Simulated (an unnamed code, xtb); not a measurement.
Final energies of Cu2Br2, multiplicity 1 in kcal/mol relative to the start "two intended bridges, planar ring", each level at its own relaxed geometry (xtb for GFN2-xTB, else the unnamed code in def2-TZVP; the unnamed code runs restricted). Saddle points were followed down their imaginary modes. A star marks a level that ends at another structure (bonds, symmetry or shape) than B3LYP (VWN5)-D3(BJ). These are local relaxations, not a global search.

The structure taken as zero, at B3LYP (VWN5)-D3(BJ)/def2-TZVP:

```xyz
4

Cu     0.0000     0.0000    -1.2287
Cu     0.0000     0.0000     1.2287
Br     2.0716     0.0000     0.0000
Br    -2.0716     0.0000     0.0000
```
Charge 0, spin multiplicity 1.

Some of these ends are very flat (a mode under 20 cm⁻¹), so their symmetry is not resolved and earns no star.

```csv
start,ends at B3LYP (VWN5)-D3(BJ) as,GFN2-xTB,B3LYP (VWN5)-D3(BJ)
"two intended bridges, planar ring","network as at the start; planar, 4 bonds (2 Br with 2 neighbours, 2 Cu with 2 neighbours) (D2h)",0.0,0.0
linear,separated BrCu + BrCu (closest contact Cu···Cu 10.9 Å) (D∞h),0.0*,51.4
```

* linear, GFN2-xTB: planar, 4 bonds (2 Br with 2 neighbours, 2 Cu with 2 neighbours) (D2h); the bonds of the zero, against which: nearly the same geometry.

linear at B3LYP (VWN5)-D3(BJ): Distances between the pieces and their soft modes are only loosely converged.

These singlets are restricted; the higher structures may have open shells.
